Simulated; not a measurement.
Results of a calculation; reference values are marked as such.
How relativity changes the ionisation of the plutonium ion Pu3+ ([Rn] 5f5) to Pu4+ ([Rn] 5f4). Spin-unpolarised spherical Kohn-Sham, PBE, point nucleus unless stated (finite: rms radius 5.8948 fm), a radial shooting solver on a logarithmic mesh with Libxc functionals. A level marked "c x" has the speed of light scaled by that factor and shares open shells by 2j + 1; other Dirac levels either fill j = l - 1/2 first or share by 2j + 1.

level                               E(Pu3+) (hartree)  E(Pu4+) (hartree)  IE (eV)   HOMO  <r> HOMO (bohr)
non-rel.                                  -27011.3483        -27009.7818   42.627     5f            1.184
scalar-rel.                               -29569.5915        -29568.2813   35.652     5f            1.292
scalar-rel., finite nucleus               -29547.6978        -29546.3872   35.664     5f            1.292
Dirac, 2j+1 shares                        -29690.5649        -29689.2664   35.335  5f7/2            1.313
Dirac, low j first                        -29690.6838        -29689.3702   35.743  5f5/2            1.285
Dirac, 2j+1 shares, finite nucleus        -29668.2036        -29666.9046   35.349  5f7/2            1.312
Dirac, c x 1.5                            -28021.1505        -28019.7033   39.381  5f7/2            1.233
Dirac, c x 5                              -27093.9470        -27092.3912   42.335  5f7/2            1.188
Dirac, c x 10                             -27031.8641        -27030.3003   42.554  5f7/2            1.185

NIST Atomic Spectra Database: 35.0 eV (semi-empirical). The relativistic part of the total energy of Pu3+ is -2657 hartree (Dirac, 2j+1 shares, finite nucleus), 9.8 % of the non-relativistic value. Spin polarisation and multiplet splitting of open shells are left out at every level.

Beside tabulated values, note that relativity, absent from the non-relativistic runs, is large for the heavy elements, and spin-unpolarised runs miss the spin-polarisation part of the exchange energy of open shells, and scalar-relativistic runs lack spin-orbit coupling.

Run times: 18 timed runs behind this took 0.15 to 0.36 s of wall time each (median 0.23 s), on one thread (processor not recorded).
